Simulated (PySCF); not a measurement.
**How methods differ on the ionisation energy of Lr⁸²⁺**

Lr⁸²⁺ [Ar] 3d3 [3d3/2^3, M_J = 3/2] → Lr⁸³⁺ [Ar] 3d2 [3d3/2^2, M_J = 2], as a difference of total energies. Calculation: PySCF 2.14, in an uncontracted even-tempered set (14 s from 35 bohr⁻², ratio 2.8; 13 p from 45 bohr⁻², ratio 2.8; 8 d from 45 bohr⁻², ratio 2.8; 3 f from 140 bohr⁻², ratio 3); the two-component X2C-1e Hamiltonian. Correlated levels: [Ne] frozen; the 68 highest virtual spinors dropped. "Screened" scales the spin-orbit matrix elements by Boettger's factors to mimic the two-electron term; Breit and QED terms are absent.

```json
{"method": "GHF (spin-free)", "ionisation energy (eV)": "11506.2"}
{"method": "GMP2 (spin-free)", "ionisation energy (eV)": "11506.0"}
{"method": "GHF (screened spin-orbit)", "ionisation energy (eV)": "11693.8"}
{"method": "GMP2 (screened spin-orbit)", "ionisation energy (eV)": "11694.8"}
```

Breit and QED terms and the two-electron picture change are absent.

The spin-free rows relax to the high-spin LS determinant and lack the spin-orbit shift.

The labels give the starting determinants; with spin-orbit coupling the two ends relaxed to ⟨J²⟩ = 3.75, ⟨L²⟩ = 7.59, ⟨S²⟩ = 2.25 and ⟨J²⟩ = 6.00, ⟨L²⟩ = 10.20, ⟨S²⟩ = 1.73.

For comparison: 11680 ± 170 eV (theoretical estimate listed by NIST; NIST Atomic Spectra Database, ionization energies).
